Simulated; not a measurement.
Reactions of `C[SiH2]BO`.

Isolated molecules relaxed with PBE0-D4/def2-TZVP; ΔE leaves out vibrations. CBS: MP2 limit from def2 TZ/QZ plus the TZ coupled-cluster correction, frozen cores. This one scheme is used for every species. DFT in def2-TZVPP. B3LYP here is the variant with VWN-RPA as its local correlation; programs differ in this. Triplets are unrestricted, without spin–orbit coupling. Each species was taken in one conformer, which may not be the lowest.

| reaction | HF/CBS(def2) (eV) | B3LYP-D4 (eV) | PBE0-D4 (eV) | ωB97M-V (eV) |
| --- | --- | --- | --- | --- |
| `C[SiH2]BO` + CH₃SH → `CS[SiH2]BO` + CH₄ | -0.57 | -0.69 | -0.69 | -0.65 |
| `C[SiH2]BO` + `SS` → `C[SiH2]SS` + `BO` | -0.93 | -0.93 | -0.89 | -0.95 |
| `C[SiH2]BO` + H₂S → `C[SiH2]BS` + H₂O | 0.51 | 0.35 | 0.26 | 0.36 |
| `C[SiH2]BO` → `[CH2]` (triplet) + `OB[SiH3]` | 3.35 | 4.83 | 4.89 | 4.95 |
| `C[SiH2]BO` → `BC(O)[SiH3]` | 2.30 | 2.20 | 2.19 | 2.17 |
| `C[SiH2]BO` + `C=CS` → `C=CS[SiH2]C` + `BO` | -0.92 | -0.87 | -0.84 | -0.90 |
| `C[SiH2]BO` + `[NH2][AlH2]` → `C[SiH2][NH][AlH2]` + `BO` | -1.00 | -0.84 | -0.75 | -0.87 |
| `C[SiH2]BO` + NH₃ → `C[SiH2]BN` + H₂O | 0.02 | -0.07 | -0.10 | -0.07 |

(1) Give the CCSD(T)/CBS values in the same order. (An estimate is asked.)

Largest T1 diagnostic: 0.014, for `OB[SiH3]`.

## Answers

(1) The calculation gave: -0.68, -0.94, 0.28, 4.91, 2.24, -0.90, -0.86, -0.09 eV.

Wall-clock times of runs on species here (3 to 13 atoms): PBE0-D4/def2-TZVPP single point (19 runs), 0.2 to 6 s each; PBE0-D4/def2-TZVP vibrational analysis (17 runs), 0.8 s to 3.6 min each. They ran on 2 to 4 threads of various AMD EPYC, Arm Neoverse and Intel Xeon processors (where recorded). Some hosts were shared, so the times are rough. The program was a development build.
